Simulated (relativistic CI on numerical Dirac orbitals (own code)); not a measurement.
## Sensitivity of the levels of Pa⁴⁺ to α and to the nuclear radius

Method of calculation: Dirac-Coulomb-Breit CI, orbitals from a KLI potential per configuration, valence Slater integrals scaled by 0.85, P86 correlation energy added to each configuration, derivatives by finite differences, QED left out (own radial code, finite nucleus).

Configurations in the expansion (outside the closed core [Xe] 4f14 5d10 6s2): 5f6p⁶, 6p⁶6d, 6p⁶7s, 5f6p⁵6d, 6p⁶7p, 5f²6p⁵, 6p⁶7d, 6p⁶6f. Levels of other configurations are missing.

With x = (α/α₀)² − 1 an excitation energy changes as ω = ω₀ + qx; K = 2q/ω₀ is the relative enhancement. Terms are leading LS components, so labels can repeat. The field-shift factor is F = δν/δ⟨r²⟩ for the transition from the lowest level.

Lowest level 5f6p⁶ ²F°5/2.

| Level | ω₀ (cm⁻¹) | q (cm⁻¹) | K | F (GHz/fm²) |
| --- | --- | --- | --- | --- |
| 5f6p⁶ ²F°7/2 | 5434.3 | 3361 | 1.24 | 2.29 |
| 6p⁶6d ²D3/2 | 43733.7 | -45500 | -2.08 | 40.9 |
| 6p⁶6d ²D5/2 | 50152.3 | -40930 | -1.63 | 44.2 |
| 6p⁶7s ²S1/2 | 78898.1 | -95730 | -2.43 | 196 |
| 6p⁶7p ²P°1/2 | 124092.1 | -82920 | -1.34 | 76.1 |
| 5f²6p⁵ ⁴G°5/2 | 129317.5 | 44090 | 0.682 | -15 |
| 5f²6p⁵ ⁴G°7/2 | 132695.6 | 45580 | 0.687 | -14.3 |
| 5f²6p⁵ ⁴G°9/2 | 136618.1 | 47320 | 0.693 | -12.9 |
| 5f²6p⁵ ⁴I°11/2 | 138871.9 | 44270 | 0.638 | -14.8 |
| 5f²6p⁵ ⁴D°3/2 | 138951.0 | 19860 | 0.286 | -2.28 |
| 5f²6p⁵ ⁴F°5/2 | 139738.9 | 44460 | 0.636 | -13 |
| 6p⁶7p ²P°3/2 | 139984.9 | -35510 | -0.507 | 53.3 |
| 5f²6p⁵ ⁴I°13/2 | 140235.1 | 46410 | 0.662 | -12.6 |

At this charge configurations can still be misplaced by up to about 7 % of their energy. Levels and lines within the n = 5 or 6 shells can be off by up to 10 % or somewhat more, and those that change n by about 2 %, since core polarisation is missing. Levels that differ in their count of f electrons can be misplaced by several ten thousand cm⁻¹, since the correlation energy of f electrons is missing or only estimated; rates across such gaps can be off by orders of magnitude.
